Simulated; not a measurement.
Input (wB97X/def2-TZVPD):

Input:
```yaml
crystal:
  periodic: [false, false, false]
  atoms:
    - {symbol: Ga, position_ang: [-0.00000000, -0.00000000, 0.00000000]}
    - {symbol: F, position_ang: [-1.47532135, -0.91056668, 0.00813003]}
    - {symbol: F, position_ang: [0.01674986, 1.61779287, -0.62308629]}
    - {symbol: F, position_ang: [1.45857148, -0.70722619, 0.61495626]}
basis:
  gaussian:
    orbitals: def2-TZVPD
hamiltonian:
  xc: {name: wB97X}
```

End of the output:

```
integrals: 0.13 GiB planned
1001 factors; their error is unknown
integrals: 0.16 GiB planned
252 factors; integrals over basis functions are off by at most 2.8e-5 eV
mean field: 0.98 GiB planned
mean field evaluation 1: about -60529.4447 eV, gradient 6.3e1 eV
mean field evaluation 2: about -60526.4606 eV, gradient 8.6e1 eV
mean field evaluation 4: about -60535.0198 eV, gradient 1.5e0 eV
mean field evaluation 8: about -60535.1368 eV, gradient 2.5e-2 eV
mean field evaluation 16: about -60535.1368 eV, gradient 1.2e-5 eV
mean field -60535.13680202 eV, -2224.6252452849 hartree, gradient 1.2e-5 eV, S^2 0.000000; 0 other end points of the search recorded, 0 dependent functions left out
reference -60535.13675330 eV, -2224.6252434943 hartree; 29, 29 occupied and 145, 145 virtual orbitals, 1001 factors
Total energy: -60535.13675330 eV, -2224.6252434943 hartree
```
